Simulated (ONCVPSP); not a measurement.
## Fr: one change to an ONCV potential, before and after

- Element: francium (Fr)
- Generator: ONCVPSP 4.0.1
- Type: optimised norm-conserving Vanderbilt (ONCV)
- Functional: PBE
- Relativity: fully relativistic
- Frozen core: [Xe] 4f14 5d10
- Valence charge: 9
- Reference configuration: 6s2 6p6 7s0.75 (charge +0.25)
- Partial waves: 6s+7s: rc 2.70 bohr, ncon 3, nbas 7, qcut 5.3 1/bohr, 2 projectors; 6p: rc 3.60 bohr, ncon 4, nbas 9, qcut 3.5 1/bohr, 2 projectors, debl 3.9 Ha; d scattering state at 0.34 Ha: rc 3.05 bohr, ncon 5, nbas 8, qcut 3.7 1/bohr, 3 projectors, debl 0.6 Ha
- Local potential: polynomial inside 2.30 bohr (lpopt 5, dvloc0 4 Ha)
- Core correction: Teter function, fcfact 1.75, rcfact 1.65

Open shells are filled in proportion to 2j + 1.

In the d channel the program set the typed energies aside and used 0.050, 0.650, 1.250 Ha (j = l + 1/2; the other j can differ).

Change: s: ncon 4, nbas 8.

Cutoffs: the cutoffs (Ha) at which the residual kinetic energy of the hardest occupied pseudo-wave falls to 1 and 0.1 mHa per electron; they do not see the model core or the augmentation charge, which bear on the density cutoff. Errors are all-electron minus pseudo energies relative to the spin-unpolarised reference configuration.

Question: Predict the effect on cutoff, ghosts and configuration errors.

Answer: The potential gets neither clearly harder nor softer (8.3 Ha and 10 Ha → 8.2 Ha and 10 Ha); the bound ghosts move from d to d, s; the errors of the 4 common tests hardly move.

```tsv
quantity	base	changed
cutoff, loose	8.3 Ha	8.2 Ha
cutoff, tight	10 Ha	10 Ha
loose cutoff by channel	s 8.3 Ha, p 3.9 Ha	s 8.2 Ha, p 3.9 Ha
bound ghosts	d5/2, d3/2	s, d5/2, d3/2
GHOST(+) flags under 300 eV	none	none
error for 6s2 6p6 7s1, meV [ΔE -0.65 eV]	-0.1	-0.1
error for 6s2 6p6 7s0, meV [ΔE 3.38 eV]	-2.4	-2.4
error for 6s2 6p6 7s0.5, meV [ΔE 0.88 eV]	-0.1	-0.1
error for 6s2 6p6 6d0.5 7s0.5, meV [ΔE 0.31 eV]	-0.7	-0.7
s: phases at 2.75 bohr within 0.05 rad from the reference energy up to (Ha; the scan ends near 5)	4.7	4.9
p3/2: phases at 3.66 bohr within 0.05 rad from the reference energy up to (Ha; the scan ends near 5)	0.2	0.2
p1/2: phases at 3.66 bohr within 0.05 rad from the reference energy up to (Ha; the scan ends near 5)	-0.3	-0.3
d5/2: phases at 3.09 bohr within 0.05 rad from the reference energy up to (Ha; the scan ends near 5)	n/a	n/a
d3/2: phases at 3.09 bohr within 0.05 rad from the reference energy up to (Ha; the scan ends near 5)	4.2	4.2
rms error of d²Exc/dni dnj with the model core, mHa	3.07	3.05
```

 A true bound ghost makes a file unfit for plane-wave use even where its test errors are small: the radial tests pick states by their node count and pass the ghost by.

Cost: two timed runs behind this needed 11 s of wall time each, on one thread (processor not recorded).
